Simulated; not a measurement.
Values are calculated unless marked as measured or tabulated.
The nobelium ion No+ inside a hard spherical wall (all orbitals vanish at R), configuration held at [Rn] 5f14 7s1 and not refilled when levels cross. Code: a radial shooting solver on a logarithmic mesh with Libxc functionals. Model: scalar-relativistic Kohn-Sham, r2SCAN, spin-polarised, spherical densities, finite nucleus; open shells are filled with parallel spins first (spin-orbit coupling, left out, can overturn this in heavy ions); meta-GGA in the generalised Kohn-Sham scheme; Fermi nuclear charge, rms radius 5.9 fm (estimated from 0.836 A^(1/3) + 0.57 fm). Eigenvalues in eV for spin up, with the zero of energy where the potential of the charges vanishes at infinity; a dash marks a level that is unbound or too diffuse for the functional's potential to be trusted. A positive occupied level is held by the wall or, in an anion where self-interaction has pushed it up, behind a barrier. The pressure on the wall is -dE/dV.

[
 {"R (bohr)": "free", "E (hartree)": "-36545.8585", "kinetic (hartree)": "45166.361", "e(6s)": "-72.085", "e(6p)": "-33.531", "e(5f)": "-12.951", "e(7s)": "-10.226", "e(6d, empty)": "-6.028", "e(7p, empty)": "-5.145", "pressure (GPa)": "0"},
 {"R (bohr)": "20", "E (hartree)": "-36545.8585", "kinetic (hartree)": "45166.361", "e(6s)": "-72.085", "e(6p)": "-33.531", "e(5f)": "-12.951", "e(7s)": "-10.226", "e(6d, empty)": "-6.028", "e(7p, empty)": "-5.145", "pressure (GPa)": "< 0.0001"},
 {"R (bohr)": "15", "E (hartree)": "-36545.8585", "kinetic (hartree)": "45166.361", "e(6s)": "-72.085", "e(6p)": "-33.531", "e(5f)": "-12.951", "e(7s)": "-10.226", "e(6d, empty)": "-6.028", "e(7p, empty)": "-5.144", "pressure (GPa)": "< 0.0001"},
 {"R (bohr)": "8", "E (hartree)": "-36545.8567", "kinetic (hartree)": "45166.382", "e(6s)": "-72.001", "e(6p)": "-33.450", "e(5f)": "-12.870", "e(7s)": "-10.140", "e(6d, empty)": "-5.909", "e(7p, empty)": "-4.678", "pressure (GPa)": "0.0875"},
 {"R (bohr)": "7", "E (hartree)": "-36545.8519", "kinetic (hartree)": "45166.425", "e(6s)": "-71.853", "e(6p)": "-33.310", "e(5f)": "-12.725", "e(7s)": "-9.945", "e(6d, empty)": "-5.701", "e(7p, empty)": "-3.997", "pressure (GPa)": "0.410"},
 {"R (bohr)": "3.5", "E (hartree)": "-36545.1636", "kinetic (hartree)": "45170.067", "e(6s)": "-66.559", "e(6p)": "-28.417", "e(5f)": "-7.110", "e(7s)": "6.053", "e(6d, empty)": "3.580", "e(7p, empty)": "25.435", "pressure (GPa)": "224"},
 {"R (bohr)": "2", "E (hartree)": "-36530.1563", "kinetic (hartree)": "45235.371", "e(6s)": "-24.277", "e(6p)": "24.588", "e(5f)": "39.018", "e(7s)": "161.98", "e(6d, empty)": "84.182", "e(7p, empty)": "225.80", "pressure (GPa)": "23600"},
 {"R (bohr)": "1.5", "E (hartree)": "-36480.5658", "kinetic (hartree)": "45423.467", "e(6s)": "74.937", "e(6p)": "156.08", "e(5f)": "120.80", "e(7s)": "471.80", "e(6d, empty)": "256.42", "e(7p, empty)": "583.82", "pressure (GPa)": "215000"}
]

Cost: 8 timed runs behind this took 0.3 to 0.38 s of wall time each (median 0.37 s), on one thread (processor not recorded).
